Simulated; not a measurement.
Reactions of `[SiH3]P[SiH3]`.

Computed with an electronic-structure code on PBE0-D4/def2-TZVP structures; ΔE is electronic, products minus reactants. CBS: MP2 limit from def2 TZ/QZ plus the TZ coupled-cluster correction, frozen cores. This one scheme is used for every species. Functionals use def2-TZVPP. B3LYP here is the variant with VWN-RPA as its local correlation; programs differ in this. For Ge outer-core shells are correlated without core-valence functions, which leaves a few kJ/mol of doubt a bond. Scalar relativity is left out up to krypton. One conformer a species, not always the lowest.

```json
{"reaction": "`[SiH3]P[SiH3]` + `CS[Si]O` → `CS[Si]O[SiH3]` + `[SiH3]P`", "ωB97M-V (kJ/mol)": "-64", "B3LYP-D4 (kJ/mol)": "-69", "CCSD/CBS(def2) (kJ/mol)": "-67"}
{"reaction": "`[SiH3]P[SiH3]` + `[OH][AlH][CH2]F` → `F[CH2][AlH][O][SiH3]` + `[SiH3]P`", "ωB97M-V (kJ/mol)": "-80", "B3LYP-D4 (kJ/mol)": "-81", "CCSD/CBS(def2) (kJ/mol)": "-83"}
{"reaction": "`[SiH3]P[SiH3]` + `B[CH2][GeH3]` → `B[CH]([SiH3])[GeH3]` + `[SiH3]P`", "ωB97M-V (kJ/mol)": "15", "B3LYP-D4 (kJ/mol)": "20", "CCSD/CBS(def2) (kJ/mol)": "16"}
{"reaction": "`[SiH3]P[SiH3]` + `COB(N)O` → `COB(N)O[SiH3]` + `[SiH3]P`", "ωB97M-V (kJ/mol)": "-62", "B3LYP-D4 (kJ/mol)": "-64", "CCSD/CBS(def2) (kJ/mol)": "-64"}
{"reaction": "`[SiH3]P[SiH3]` + `[CH3][GeH2][F]` → `[F][GeH2][CH2][SiH3]` + `[SiH3]P`", "ωB97M-V (kJ/mol)": "25", "B3LYP-D4 (kJ/mol)": "28", "CCSD/CBS(def2) (kJ/mol)": "25"}
{"reaction": "`[SiH3]P[SiH3]` + `NN` → `NN[SiH3]` + `[SiH3]P`", "ωB97M-V (kJ/mol)": "-15", "B3LYP-D4 (kJ/mol)": "-15", "CCSD/CBS(def2) (kJ/mol)": "-13"}
{"reaction": "`[SiH3]P[SiH3]` + `S[SiH]1CO1` → `[SiH3]S[SiH]1CO1` + `[SiH3]P`", "ωB97M-V (kJ/mol)": "-34", "B3LYP-D4 (kJ/mol)": "-33", "CCSD/CBS(def2) (kJ/mol)": "-34"}
{"reaction": "`[SiH3]P[SiH3]` + `[SiH3]OCS` → `[SiH3]OCS[SiH3]` + `[SiH3]P`", "ωB97M-V (kJ/mol)": "-29", "B3LYP-D4 (kJ/mol)": "-29", "CCSD/CBS(def2) (kJ/mol)": "-28"}
{"reaction": "`[SiH3]P[SiH3]` + `OB(Cl)CF` → `FCB(Cl)O[SiH3]` + `[SiH3]P`", "ωB97M-V (kJ/mol)": "-71", "B3LYP-D4 (kJ/mol)": "-74", "CCSD/CBS(def2) (kJ/mol)": "-75"}
{"reaction": "`[SiH3]P[SiH3]` + `NC(O)O` → `OC(O)N[SiH3]` + `[SiH3]P`", "ωB97M-V (kJ/mol)": "-12", "B3LYP-D4 (kJ/mol)": "-12", "CCSD/CBS(def2) (kJ/mol)": "-12"}
```

Q: Give the CCSD(T)/CBS values in the same order. (An estimate is asked.)

A: Computed: -63, -78, 16, -60, 27, -10, -33, -27, -71, -9 kJ/mol.

Largest T1 diagnostic: 0.014, for `CS[Si]O[SiH3]`.

Wall-clock times of runs on species here (6 to 14 atoms): PBE0-D4/def2-TZVPP single point (22 runs), 0.75 to 5.5 s each on 2 to 4 threads, plus one NVIDIA H100 GPU for one of the runs; B97M-V/def2-TZVPP single point (14 runs), 2.7 to 15 s each on 2 to 4 threads; PBE0-D4/def2-TZVP relaxation (22 runs), 4.5 s to 2.1 min each on 2 to 4 threads, plus one NVIDIA H100 GPU for one of the runs; PBE0-D4/def2-TZVP vibrational analysis (14 runs), 9 s to 3 min each on 2 to 4 threads. They ran on various AMD EPYC, Arm Neoverse and Intel Xeon processors (where recorded). Some hosts and some GPUs were shared with other jobs. The program was a development build.
